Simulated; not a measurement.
Values are calculated unless marked as measured or tabulated.
Species: Mg2+. Configuration: [Ne]. Level of theory: non-relativistic Kohn-Sham, r2SCAN, spin-polarised, spherical densities, point nucleus; meta-GGA in the generalised Kohn-Sham scheme (a radial shooting solver on a logarithmic mesh with Libxc functionals).

Unscreened Slater integrals over Kohn-Sham orbitals (cm^-1). They are taken over the spin-up orbitals.

| integral | value |
|---|---|
| F0(2p,2p) | 297360 |
| F2(2p,2p) | 134770 |
| F0(2p,2s) | 290700 |
| G1(2p,2s) | 174900 |
| F0(2p,1s) | 424390 |
| G1(2p,1s) | 52292 |
| F0(2s,2s) | 287150 |
| F0(2s,1s) | 407620 |
| G0(2s,1s) | 31381 |
| F0(1s,1s) | 1578700 |

The run behind this needed 0.16 s of wall time on one thread (processor not recorded).
